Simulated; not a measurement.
Values are calculated unless marked as measured or tabulated.
Species: He II. Configuration: 2p1 (not the ground configuration). Level of theory: scalar-relativistic Kohn-Sham, r2SCAN, spin-unpolarised, spherical densities, finite nucleus; meta-GGA in the generalised Kohn-Sham scheme; Gaussian nuclear charge, rms radius 1.6755 fm; without spin polarisation the odd electron is poorly described (a radial shooting solver on a logarithmic mesh with Libxc functionals).

Normalised radial functions P(r) = r R(r), r in bohr:

r,2p
0.02504,0.0006
0.03314,0.0011
0.0442,0.0019
0.05848,0.0034
0.07737,0.0058
0.1024,0.0098
0.1365,0.0169
0.1807,0.0283
0.239,0.0468
0.3188,0.0770
0.4218,0.1218
0.5582,0.1864
0.7385,0.2734
0.985,0.3830
1.303,0.4950
1.724,0.5797
2.3,0.6004
3.043,0.5240
4.026,0.3646
5.327,0.1883
7.106,0.0639
9.402,0.0137

2p: eigenvalue -9.063 eV, 0 radial nodes, <r> = 2.66 bohr, 90 % of the charge inside 4.26 bohr.

Cost: the run behind this needed 0.03 s on one thread (processor not recorded).
